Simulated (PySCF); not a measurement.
Adding and removing an electron: AlAt

RHF; Al cc-pV(D+d)Z, At cc-pVDZ-PP with ECP60; scalar-relativistic core potentials (PySCF 2.14). Neutral (RHF): singlet (closed shell), Re = 2.681 Å, ωe = 280 cm⁻¹, De = 2.56 eV, HOMO -8.47 eV, LUMO 0.63 eV.

AlAt⁺ (UHF): doublet (σ ↑), Re = 2.524 Å, ωe = 312 cm⁻¹. The energies at the minima are -503.32117 hartree for AlAt and -503.03682 for AlAt⁺.

(1) Work out the adiabatic ionisation energy, without and with harmonic zero-point energies (1 hartree = 27.2114 eV, 1 eV = 8065.5 cm⁻¹), and the change of the bond length.

These are scalar-relativistic numbers at best; spin–orbit coupling would shift them, the dissociation energy most. Where the molecule has an RHF reference, its open-shell atoms are computed with UHF. Hartree–Fock leaves out correlation, which carries a large part of most bond energies and some tenths to 1 eV of ionisation energies. States were picked by a PBE0 search and need not be the measured ground states.

Neutral and ion stand on different kinds of reference determinant, which adds to the error of the difference.

## Answers

(1) At HF: 0.28435 hartree = 7.738 eV between the minima; the zero-point term (312.0 − 280.0)/2 cm⁻¹ = +0.002 eV makes it 7.740 eV. Re changes by -15.7 pm against the neutral. Minus the HOMO energy is 8.47 eV, +0.73 eV from the value between the minima; Hartree–Fock orbital energies leave out relaxation and correlation. The electron leaves a σ orbital, and the shorter bond of the ion fits an antibonding orbital, or a change in how ionic the bond is.
